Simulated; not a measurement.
Input (PBE/def2-TZVPD):

Input:
```yaml
crystal:
  periodic: [false, false, false]
  atoms:
    - {symbol: C, position_ang: [2.04205177, -0.33396203, 0.55618850]}
    - {symbol: C, position_ang: [1.17312820, -0.22762496, -0.44905678]}
    - {symbol: C, position_ang: [0.12428123, 0.70980036, -0.59108509]}
    - {symbol: C, position_ang: [-1.19655319, 0.59408667, -0.26517638]}
    - {symbol: C, position_ang: [-1.75609379, -0.62622332, 0.40700973]}
    - {symbol: H, position_ang: [2.83212017, -1.09086277, 0.57177971]}
    - {symbol: H, position_ang: [2.03870921, 0.31574137, 1.45017553]}
    - {symbol: H, position_ang: [0.39750806, 1.61405311, -1.14553169]}
    - {symbol: H, position_ang: [-1.89220269, 1.36721785, -0.57785336]}
    - {symbol: H, position_ang: [-1.70605695, -0.59965150, 1.50588007]}
    - {symbol: H, position_ang: [-2.80944667, -0.79164950, 0.14537531]}
    - {symbol: H, position_ang: [-1.18151645, -1.51130906, 0.10289457]}
basis:
  gaussian:
    orbitals: def2-TZVPD
hamiltonian:
  xc: {name: PBE}
total_charge: -1
output: {forces: true}
```

Output:

```
Functional definition: PBE
integrals: 0.14 GiB planned
1227 factors; their error is unknown
mean field: 1.33 GiB planned
mean field evaluation 1: about -5280.5482 eV, gradient 6.5e1 eV
mean field evaluation 2: about -5221.0285 eV, gradient 1.4e2 eV
mean field evaluation 4: about -5290.5316 eV, gradient 2.2e1 eV
mean field evaluation 8: about -5291.7171 eV, gradient 3.7e-1 eV
mean field evaluation 16: about -5291.6681 eV, gradient 9.3e-3 eV
mean field -5291.66813375 eV, -194.4652170939 hartree, gradient 1.7e-5 eV, S^2 0.000000; 0 other end points of the search recorded, 0 dependent functions left out
the calculation of the forces begins
reference -5291.66819050 eV, -194.4652191792 hartree; 19, 19 occupied and 229, 229 virtual orbitals, 1227 factors
Total energy: -5291.66819050 eV, -194.4652191792 hartree
Atom 0 at     2.042052    -0.333962     0.556188 Å, force     0.206766    -0.139856     0.061603 eV/Å
Atom 1 at     1.173128    -0.227625    -0.449057 Å, force    -0.216129     0.039960    -0.221296 eV/Å
Atom 2 at     0.124281     0.709800    -0.591085 Å, force     0.322346    -0.113731    -0.082990 eV/Å
Atom 3 at    -1.196553     0.594087    -0.265176 Å, force    -0.315037    -0.186461     0.211807 eV/Å
Atom 4 at    -1.756094    -0.626223     0.407010 Å, force     0.024979     0.211581    -0.089854 eV/Å
Atom 5 at     2.832120    -1.090863     0.571780 Å, force     0.192268    -0.183209     0.009335 eV/Å
Atom 6 at     2.038709     0.315741     1.450176 Å, force    -0.011307     0.203347     0.244639 eV/Å
Atom 7 at     0.397508     1.614053    -1.145532 Å, force     0.080007     0.249014    -0.156332 eV/Å
Atom 8 at    -1.892203     1.367218    -0.577853 Å, force    -0.197850     0.215855    -0.097470 eV/Å
Atom 9 at    -1.706057    -0.599652     1.505880 Å, force     0.008201    -0.009016     0.252301 eV/Å
Atom 10 at    -2.809447    -0.791650     0.145375 Å, force    -0.253044    -0.041082    -0.055548 eV/Å
Atom 11 at    -1.181516    -1.511309     0.102895 Å, force     0.158800    -0.246403    -0.076195 eV/Å
Dipole moment:    -0.587381     0.149422     0.252160 e Å
```

It need not be the lowest isomer of its formula. Whether it binds its extra electron was not tested at this geometry.
